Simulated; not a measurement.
An input meant for Ti(fmdH)3 (C3H9N6Ti) (charge 0, quartet; atoms displaced at random, 0.15 Å in each coordinate).

```yaml
crystal:
  periodic: [false, false, false]
  atoms:
    - {symbol: Ti, position_ang: [-0.300525, 0.043596, -0.232066]}
    - {symbol: N, position_ang: [0.298106, -0.056988, 1.764857]}
    - {symbol: C, position_ang: [1.489353, -0.008486, 1.481561]}
    - {symbol: N, position_ang: [1.809415, -0.109994, 0.370198]}
    - {symbol: H, position_ang: [-0.214768, -0.041211, 3.106111]}
    - {symbol: H, position_ang: [2.505651, -0.180689, 2.500145]}
    - {symbol: H, position_ang: [2.871713, 0.130586, 0.112605]}
    - {symbol: N, position_ang: [-2.008520, 0.659859, 0.250657]}
    - {symbol: C, position_ang: [-1.784859, 1.793806, 0.113312]}
    - {symbol: N, position_ang: [-0.478232, 1.968264, -0.131185]}
    - {symbol: H, position_ang: [-3.199812, 0.579093, 0.463099]}
    - {symbol: H, position_ang: [-2.390365, 2.621918, 0.841470]}
    - {symbol: H, position_ang: [-0.296549, 3.079576, -0.333339]}
    - {symbol: N, position_ang: [-0.224580, -1.915562, -0.692648]}
    - {symbol: C, position_ang: [0.286584, -1.929031, -1.751644]}
    - {symbol: N, position_ang: [0.222863, -0.657610, -2.045894]}
    - {symbol: H, position_ang: [-0.110699, -3.178779, -0.323669]}
    - {symbol: H, position_ang: [0.745256, -2.666627, -2.368930]}
    - {symbol: H, position_ang: [0.417070, -0.672565, -3.258215]}
basis:
  gaussian: {orbitals: def2-SVP}
magnetization: {spin_polarized: true, initial_magnetization: 3}
hamiltonian: {xc: {name: r2SCAN}}
scf: {max_iter: 3}
output: {forces: true}
```

```sh
$ dft run in.yaml --threads 4 --pin off --events-out ev --progress --plain --max-ram 6963MiB
```

It prints (some lines left out):

```
Error: invalid value for `basis.gaussian`: such a run doesn't read scf.max_iter; remove what it names
```

(1) What is wrong with this run?

## Answers

(1) The input holds a key that doesn't belong there. The program refused the input.

The run behind this (19 atoms in its input) lasted 0.05 s of wall time on 4 threads of Arm Neoverse V2. The host was shared, and the program was a development build.
